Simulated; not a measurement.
An input meant for (Me)3Zr-O-SiH3 (C3H12OSiZr) (charge 0, singlet; atoms displaced at random, 0.03 Å in each coordinate).

```yaml
crystal:
  periodic: [false, false, false]
  atoms:
    - {symbol: Zr, position_ang: [0.084489, 0.189695, -0.408851]}
    - {symbol: C, position_ang: [0.950155, -1.176021, -1.764217]}
    - {symbol: C, position_ang: [-1.850782, 0.987591, -1.231724]}
    - {symbol: C, position_ang: [1.411818, 1.894758, -0.063277]}
    - {symbol: O, position_ang: [-0.232906, -0.712756, 1.330763]}
    - {symbol: Si, position_ang: [-0.502863, -1.492842, 2.762725]}
    - {symbol: H, position_ang: [1.879274, -1.774945, -1.342434]}
    - {symbol: H, position_ang: [1.445723, -0.628951, -2.644580]}
    - {symbol: H, position_ang: [0.282526, -1.858407, -2.212065]}
    - {symbol: H, position_ang: [-2.785434, 0.726029, -0.788073]}
    - {symbol: H, position_ang: [-2.785434, 0.426029, -0.788073]}
    - {symbol: H, position_ang: [-1.816256, 0.731909, -2.251650]}
    - {symbol: H, position_ang: [1.211728, 2.713448, -0.763253]}
    - {symbol: H, position_ang: [1.368710, 2.370993, 0.902795]}
    - {symbol: H, position_ang: [2.444028, 1.629861, -0.250422]}
    - {symbol: H, position_ang: [0.800543, -1.995502, 3.383711]}
    - {symbol: H, position_ang: [-1.134134, -0.594996, 3.737743]}
    - {symbol: H, position_ang: [-1.434755, -2.703078, 2.539692]}
basis:
  gaussian: {orbitals: def2-mTZVP, final_grid: {core_spheres: 5, valence_spheres: 4, degree: 11}}
hamiltonian: {xc: {name: RPBE}, dispersion: d4}
scf: {omitted_lower_state_checks: [starts]}
output: {forces: true}
```

```sh
$ dft run in.yaml --threads 4 --pin off --events-out ev --progress --plain --max-ram 4787MiB
```

Output, abridged:

```
Functional definition: RPBE
1767 factors; their error is unknown
mean field evaluation 1: about -14465.8874 eV, gradient 1.2e2 eV
mean field evaluation 2: about -14281.6734 eV, gradient 2.9e2 eV
mean field evaluation 4: about -14494.2326 eV, gradient 3.7e1 eV
mean field evaluation 8: about -14497.3244 eV, gradient 8.9e-1 eV
mean field evaluation 16: about -14497.2866 eV, gradient 5.1e-2 eV
mean field -14497.28659551 eV, -532.7654557711 hartree, gradient 2.1e-5 eV, S^2 0.000000; 0 other end points of the search recorded, 0 dependent functions left out
reference -14497.28667853 eV, -532.7654588221 hartree; 32, 32 occupied and 140, 140 virtual orbitals, 1767 factors
Total energy: -14498.48635997 eV, -532.8095463020 hartree
Atom 0 at     0.084489     0.189695    -0.408851 Å, force    -1.718229     0.906510     1.951470 eV/Å
Atom 1 at     0.950155    -1.176021    -1.764217 Å, force     3.922603    -0.349091    -0.893957 eV/Å
Atom 2 at    -1.850782     0.987591    -1.231724 Å, force     5.008617     1.375150     0.869423 eV/Å
Atom 3 at     1.411818     1.894758    -0.063277 Å, force    -0.298138     0.143369    -0.693760 eV/Å
Atom 4 at    -0.232906    -0.712756     1.330763 Å, force     0.094877     0.213761    -0.450955 eV/Å
Atom 5 at    -0.502863    -1.492842     2.762725 Å, force     0.150892    -0.980765    -0.016449 eV/Å
Atom 6 at     1.879274    -1.774945    -1.342434 Å, force    -1.632974     0.720348    -0.468354 eV/Å
Atom 7 at     1.445723    -0.628951    -2.644580 Å, force    -0.563615    -0.261427     0.645413 eV/Å
Atom 8 at     0.282526    -1.858407    -2.212065 Å, force    -0.997881    -1.321512    -0.599930 eV/Å
Atom 9 at    -2.785434     0.726029    -0.788073 Å, force    -3.082903   117.932763     2.775346 eV/Å
Atom 10 at    -2.785434     0.426029    -0.788073 Å, force    -0.224504  -119.202614    -1.960115 eV/Å
Atom 11 at    -1.816256     0.731909    -2.251650 Å, force    -1.154654    -0.436505    -1.850128 eV/Å
Atom 12 at     1.211728     2.713448    -0.763253 Å, force    -0.150192     0.304936    -0.405158 eV/Å
Atom 13 at     1.368710     2.370993     0.902795 Å, force    -0.064199     0.269181     0.903401 eV/Å
Atom 14 at     2.444028     1.629861    -0.250422 Å, force     0.916321    -0.297699     0.045296 eV/Å
Atom 15 at     0.800543    -1.995502     3.383711 Å, force    -0.314957     0.128404    -0.253487 eV/Å
Atom 16 at    -1.134134    -0.594996     3.737743 Å, force    -0.268250     0.386678     0.327080 eV/Å
Atom 17 at    -1.434755    -2.703078     2.539692 Å, force     0.377187     0.468512     0.074865 eV/Å
Dipole moment:    -0.210193    -0.233583    -0.187754 e Å
Checks for a lower state left out: starts
```

In this input one atom was put on top of another. Self-consistency was reached. The result belongs to that input, not to the species as meant.

In the def2 sets Zr takes a core potential; there is no spin–orbit coupling.

The calculation behind this (18 atoms in its input) took 1.5 s of wall time on 4 threads of Arm Neoverse V2. The host was shared, so the time is rough. The program was a development build.
